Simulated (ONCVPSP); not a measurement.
# Scattering properties, ONCV potential for lithium (Li)

ONCVPSP 4.0.1 input, shortened (lines: element, Z, core and valence counts, functional; n l f; lmax; l rc ep ncon nbas qcut; lloc lpopt rc5 dvloc0; l nproj debl; icmod fcfact rcfact), PBEsol, scalar-relativistic:

```
  Li 3.00    1    1  -116133      upf
    1    0    2.00
    2    1    1.00
    2
    0    4.30    0.41    3    7    1.20
    1    4.00    0.00    4    8    1.90
    2    4.40    0.06    4    8    2.50
    4    2    2.70    6.00
    0    3    2.20
    1    2    1.50
    2    2    2.70
    1    0.30    0.00
```

In the s channel the program set the typed energies aside and used -0.121, 2.079, 4.279 Ha.

The phase is arctan(r·R′/R) of the radial function R(r), unwrapped; energies in Ha, scanned from -2 to 5 Ha. A pole is an energy at which the radial function vanishes at the test radius. The pseudo phase is shifted by a multiple of π to meet the all-electron one at the reference energy, and phase errors are pseudo minus all-electron; the curves can meet again beyond the range given. Levels narrower than the energy grid can be missing from the lists of poles. Where the grid stepped over a known ghost or core level, its pole and its step of π were put in at the level’s energy.

```csv
channel,radius (bohr),reference energy (Ha),"poles, all-electron","poles, pseudo",unbroken range about the reference energy with phases within 0.05 rad,phase error 1 Ha above the reference energy (rad)
s,4.37,-0.12,"-1.95, 0.04, 1.06, 2.70, 4.90","0.15, 2.49, 4.63",-0.2 to 0.0,+2.857
p,4.07,-0.06,"0.17, 1.14, 2.78","0.63, 1.79",-0.1 to 0.0,+3.021
d,4.47,0.06,"0.54, 1.65, 3.27","0.72, 2.98, 4.45",below 0.4,+2.457
```

Note: ghosts flagged at negative energy: p at -86.6 eV (a further GHOST(-) flag falls on a real empty level of the atom); GHOST(+) flagged for p at 43.7 eV, d at 82.4 eV, s at 361.2 eV. A true bound ghost makes a file unfit for plane-wave use.

Phases in the p channel:

```
E (Ha)  all-electron  pseudo
 -1.98         1.426   1.491
 -1.80         1.417   1.483
 -1.62         1.407   1.475
 -1.44         1.394   1.466
 -1.26         1.379   1.456
 -1.08         1.358   1.442
 -0.90         1.330   1.423
 -0.72         1.288   1.395
 -0.54         1.218   1.346
 -0.36         1.064   1.230
 -0.18         0.459   0.680
  0.00        -1.155  -1.124
  0.18        -1.593  -1.427
  0.36        -1.929  -1.514
  0.54        -3.593  -1.556
  0.72        -4.438  -1.583
  0.90        -4.605  -1.604
  1.08        -4.689  -1.623
  1.26        -4.757  -1.646
  1.44        -4.839  -1.698
  1.62        -5.010  -4.326
  1.80        -6.054  -4.716
  1.98        -7.486  -4.750
  2.16        -7.688  -4.768
  2.34        -7.763  -4.780
  2.52        -7.808  -4.791
  2.70        -7.841  -4.801
  2.88        -7.871  -4.811
  3.06        -7.903  -4.822
  3.24        -7.944  -4.833
  3.42        -8.015  -4.846
  3.60        -8.209  -4.861
  3.78        -9.665  -4.878
  3.96       -10.689  -4.900
  4.14       -10.841  -4.927
  4.32       -10.901  -4.963
  4.50       -10.936  -5.014
  4.68       -10.960  -5.090
  4.86       -10.979  -5.219
```

Time and hardware: the ONCVPSP run behind this took 5 s on one thread (processor not recorded).
